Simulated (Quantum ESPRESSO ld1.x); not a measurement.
The numbers below are computed, except where a source is named.
The radon ion Rn4+, configuration [Hg] 6p2. Code: ld1.x of Quantum ESPRESSO 7.5. Model: Dirac Kohn-Sham, PW91, spin-unpolarised, spherical densities, point nucleus; open shells fill j = l - 1/2 first.

Spin-orbit splittings of the eigenvalues, e(l+1/2) - e(l-1/2), with zeta = 2 splitting/(2l+1) and mean radii in bohr:

| shell | occ. | splitting (eV) | zeta (eV) | <r> j=l-1/2 | <r> j=l+1/2 |
|---|---|---|---|---|---|
| 2p | 6 | 2752 | 1835 | 0.05102 | 0.06045 |
| 3p | 6 | 622.6 | 415.0 | 0.1532 | 0.1703 |
| 3d | 10 | 130.3 | 52.11 | 0.1475 | 0.1526 |
| 4p | 6 | 156.5 | 104.3 | 0.3563 | 0.3915 |
| 4d | 10 | 29.15 | 11.66 | 0.3923 | 0.4033 |
| 4f | 14 | 7.045 | 2.013 | 0.4043 | 0.4101 |
| 5p | 6 | 32.81 | 21.88 | 0.8106 | 0.8942 |
| 5d | 10 | 4.487 | 1.795 | 1.049 | 1.082 |
| 6p | 2 | 5.241 | 3.494 | 1.961 | 2.155 |

Run time: the calculation behind this needed 0.9 s of wall time on one thread (processor not recorded).
